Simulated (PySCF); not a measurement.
BiBr₃, singlet, at a GFN2-xTB geometry (such geometries of metal compounds can be far from the true shape) (core potentials on Bi).

Input for PySCF:
```python
from pyscf import gto, scf, dft

mol = gto.M(
    atom='''
Bi    0.00161438    0.00205729    0.76455345
Br   -1.68714961   -1.43917361   -0.59693332
Br   -0.40330196    2.17716175   -0.60937517
Br    2.08662318   -0.74286685   -0.60677541
''',
    basis='def2-sv(p)',
    ecp={'Bi': 'def2-sv(p)'},
    verbose=4,
)

mf = dft.RKS(mol)
mf.xc = 'tpss'
mf.kernel()
```

Q: What does this run give for the HOMO-LUMO gap, HOMO energy, Mulliken (on the basis functions themselves) charges in atom order?

A: 
HOMO-LUMO gap: 3.95 eV
HOMO energy: -6.99 eV
Mulliken (on the basis functions themselves) charges in atom order: Bi1 0.81, Br2 -0.27, Br3 -0.27, Br4 -0.27
